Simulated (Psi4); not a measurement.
Cl3Sn (SMILES [Cl][Sn-]([Cl])[Cl]), charge -1, singlet, at a GFN2-xTB geometry (such geometries of metal compounds can be far from the true shape) (core potentials on Sn), with bond 4-1 at 1.6 times its length.

Here is a job for Psi4.
```
memory 2 GB

molecule {
-1 1
Sn   -0.00024598    0.00560843    0.57812327
Cl   -1.94257826   -1.06785136   -0.55730815
Cl    0.05159000    2.20812614   -0.58824027
Cl    3.02688636   -1.85419735   -1.23457659
}

set {
  basis def2-svp
}

energy('scf')
print_variables()
```

Q: What does this run give for the number of basis functions, total energy, nuclear repulsion energy?

A: 
The number of basis functions comes out as 80 and the total energy is -1591.5798 Eh. The nuclear repulsion energy is 308.5297 Eh.
